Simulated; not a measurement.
Molecule: C5H10Se (charge 0, singlet). 
Structure (B3LYP-D3(BJ)/def2-TZVP minimum search):
```xyz
16

Se     1.4327     0.8415    -0.1560
C     -0.0033    -0.4865     0.1272
C     -0.9059    -0.7484    -1.0742
C     -2.1188    -1.4549    -0.4465
C     -2.2492    -0.8575     0.9814
C     -0.9755    -0.0079     1.2080
H      2.1346     0.0633    -1.1903
H      0.4825    -1.4100     0.4438
H     -1.2006     0.2064    -1.5160
H     -0.4188    -1.3364    -1.8526
H     -1.9339    -2.5291    -0.3887
H     -3.0236    -1.3195    -1.0390
H     -2.3254    -1.6510     1.7252
H     -3.1455    -0.2454     1.0809
H     -0.5663    -0.1093     2.2126
H     -1.1978     1.0509     1.0514
```

Total electronic energies in hartree. Cores are frozen in the correlated levels unless marked. No spin-orbit coupling. The frozen core is the preceding noble-gas configuration, with the filled d and f shells of earlier blocks. Non-relativistic. Basis-set limits of correlation are two-point, X^-3; Hartree-Fock from the larger set. [CCSD(T)-MP2]/basis is that difference in the basis named.

| level | program | energy (Eh) |
|---|---|---|
| PBE-D3(BJ)/def2-TZVPD | unnamed code + dftd3 | -2597.55063 |
| B3LYP/def2-TZVPD | unnamed code | ? |
| PBE0/def2-QZVPP | unnamed code | -2597.71368 |
| CAM-B3LYP-D4/def2-TZVPD | unnamed code + dftd4 | ? |
| B2GP-PLYP-D4/def2-TZVPD | unnamed code + dftd4 | -2597.38189 |
| PBE-QIDH/def2-TZVPD | unnamed code | ? |
| RPA@PBE/cc-pVQZ | unnamed code | -2596.89029 |
| MP2/CBS(cc-pVTZ,cc-pVQZ) | unnamed code | -2596.2617 |
| RI-MP2/cc-pVQZ | unnamed code | -2596.21248 |
| SCS-MP2/STO-3G | unnamed code | -2566.74975 |
| CCSD/CBS(cc-pVTZ,cc-pVQZ) | unnamed code | -2596.3006 |
| CCSD(T)/aug-cc-pVDZ | unnamed code | -2595.96531 |
| RI-MP2/CBS(cc-pVTZ,cc-pVQZ)+[CCSD(T)-MP2]/cc-pVDZ | unnamed code | -2596.3624 |
| RI-MP2/CBS(aug-cc-pVTZ,aug-cc-pVQZ)+[CCSD(T)-MP2]/aug-cc-pVTZ | unnamed code | -2596.3694 |
| CCSD(T)/CBS(cc-pVTZ,cc-pVQZ) | unnamed code | -2596.3553 |

Problem. Some entries are withheld; supply them.

Solution. 
- B3LYP/def2-TZVPD, energy (Eh): -2598.21495
- CAM-B3LYP-D4/def2-TZVPD, energy (Eh): -2598.19120
- PBE-QIDH/def2-TZVPD, energy (Eh): -2597.25932
